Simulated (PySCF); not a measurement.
Isomers of C7H15N. Computed with PySCF 2.14.0, PBE0-D3(BJ)/def2-SVP geometry optimisation, gas phase. One conformer each; no zero-point energy, no entropy. No frequencies were run at this level. Point groups hold within 0.08 Å.

Question: Order them by energy at this level, lowest first, and give relative energies in kJ/mol.
A. `[CH3:1][CH2:2][CH2:3]/[N:4]=[C:5](\[CH3:6])[CH2:7][CH3:8]` with C1–C2–C3–N4 -62°, C2–C3–N4–C5 176°, N4–C5–C7–C8 111°
B. `[CH3:1][NH:2][C@H:3]([CH3:4])[C:5]1([CH3:6])[CH2:7][CH2:8]1` with C1–N2–C3–C4 -66°, N2–C3–C5–C6 63°
C. `[CH3:1][CH2:2][CH:3]1[CH2:4][CH2:5][NH:6][CH2:7][CH2:8]1` with C1–C2–C3–C4 -63°, C2–C3–C4–C5 -177°, C3–C4–C5–N6 53°, C4–C5–N6–C7 -53°, C5–N6–C7–C8 53°

Answer: C (0.0), A (57.1), B (102.7).

As drawn, the highest has a three-membered ring and a quaternary carbon, which the lowest lacks.

```json
{"SMILES": "CCC1CCNCC1", "E (Eh)": "-329.91801", "E rel (kJ/mol)": "0.0", "dipole (D)": "1.05", "point group": "C1", "A, B, C (MHz)": "3989, 1300, 1059"}
{"SMILES": "CCC/N=C(\\C)CC", "E (Eh)": "-329.89627", "E rel (kJ/mol)": "57.1", "dipole (D)": "1.93", "point group": "C1", "A, B, C (MHz)": "3502, 983.7, 852.9"}
{"SMILES": "CN[C@H](C)C1(C)CC1", "E (Eh)": "-329.87890", "E rel (kJ/mol)": "102.7", "dipole (D)": "0.70", "point group": "C1", "A, B, C (MHz)": "3128, 1371, 1282"}
```

Timing: 3 timed runs behind this (PBE0-D3(BJ)/def2-SVP geometry optimisation; inputs of 23 atoms) needed 97 s to 4 min of wall time each, on one thread of Arm Neoverse V2 or Intel Xeon at 2.7 GHz (where recorded). Some hosts were shared with other jobs, which can slow a run.
